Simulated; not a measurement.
A set of 12 reactions (carbene extrusion), with CCSD(T)/CBS values in kJ/mol:

| reaction | ΔE |
| --- | --- |
| `BBCC` → `BBC` + `[CH2]` (triplet) | 427.3 |
| `BC(=O)OC` → `[CH2]` (triplet) + `BC(=O)O` | 393.5 |
| `CO[SiH2]CN` → `[CH2]` (triplet) + `CO[SiH2]N` | 318.7 |
| `BB(C)OC` → `[CH2]` (triplet) + `BB(C)O` | 384.9 |
| `C[O][Mg][Cl]` → `[CH2]` (triplet) + `[OH][Mg][Cl]` | 376.2 |
| `CC([SiH3])BF` → `FBC[SiH3]` + `[CH2]` (triplet) | 421.2 |
| `[CH3][GeH]([OH])[SeH]` → `[CH2]` (triplet) + `[OH][GeH2][SeH]` | 481.4 |
| `COC(C)Cl` → `[CH2]` (triplet) + `CC(O)Cl` | 399.2 |
| `O/C=N/CF` → `[CH]F` + `N=CO` | 365.7 |
| `COC(F)F` → `[CH2]` (triplet) + `OC(F)F` | 382.5 |
| `ClC[SiH2]Cl` → `[CH2]` (triplet) + `Cl[SiH2]Cl` | 310.5 |
| `COC(F)F` → `F[C]F` + CH₃OH | 260.9 |

Gas-phase electronic energies from the program, PBE0-D4/def2-TZVP geometries. CCSD(T)/CBS adds triple-zeta CCSD(T) − MP2 to the extrapolated MP2 energy (def2 sets, frozen cores). This one scheme is used for every species. DFT in def2-TZVPP. B3LYP here is the variant with VWN-RPA as its local correlation; programs differ in this. Triplets are unrestricted, without spin–orbit coupling. For Ge, Mg, Se outer-core shells are correlated without core-valence functions, which leaves a few kJ/mol of doubt a bond. Scalar relativity is left out up to krypton. Each species was taken in one conformer, which may not be the lowest.

Problem. Give the mean, mean absolute and largest difference (level minus CCSD(T)/CBS, kJ/mol) for: PBE-D4, r2SCAN-D4, PBE0-D4, B3LYP-D4, ωB97M-V, B2PLYP, PBE, r2SCAN, B3LYP, MP2/def2-TZVPP, CCSD(T)/def2-TZVPP, HF/def2-QZVPP, MP2/CBS(def2), CCSD/CBS(def2). (Estimate.)

Solution. The calculation gave: 
```
             level    mean  mean absolute  largest
            PBE-D4     9.2            9.2     20.8
         r2SCAN-D4   -14.5           22.1     25.9
           PBE0-D4     2.6            6.6     28.3
          B3LYP-D4    -3.5            4.3    -11.4
           ωB97M-V     2.4            2.7      5.1
            B2PLYP    -7.0            7.4    -12.5
               PBE     3.0            4.3     15.2
            r2SCAN   -16.2           23.2    -27.0
             B3LYP   -13.2           13.2    -22.6
    MP2/def2-TZVPP     3.1            4.9     22.7
CCSD(T)/def2-TZVPP    -8.9            8.9    -11.7
     HF/def2-QZVPP  -125.5          125.5   -155.2
     MP2/CBS(def2)    11.9           11.9     27.1
    CCSD/CBS(def2)    -9.7            9.7    -12.5
```

The largest T1 diagnostic in the set is 0.019, for `BC(=O)O` (customary mark 0.02).

CCSD(T)/CBS is a level of theory with its own doubt, and the functionals carry their triple-zeta basis error, so these figures describe this set and don't rank the functionals.

Wall times of runs on species here (3 to 14 atoms): PBE-D4/def2-TZVPP single point (26 runs), 0.5 to 5.5 s each on 2 to 4 threads; r2SCAN-D4/def2-TZVPP single point (26 runs), 0.91 to 9.5 s each on 2 to 4 threads; B97M-V/def2-TZVPP single point (22 runs), 1.1 to 19 s each on 2 to 4 threads; CCSD(T)/def2-QZVPP single point (7 runs), 5.5 s to 9.2 min each on 2 to 4 threads, plus one NVIDIA H100 GPU for 2 of the runs; MP2/def2-QZVPP single point (19 runs), 4.8 to 52 s each on 2 to 4 threads; PBE0-D4/def2-TZVP vibrational analysis (22 runs), 1.9 s to 4 min each on 2 to 4 threads, plus one NVIDIA H100 GPU for one of the runs. They ran on various AMD EPYC, Arm Neoverse and Intel Xeon processors (where recorded). Some hosts and some GPUs were shared with other jobs. The program was a development build.
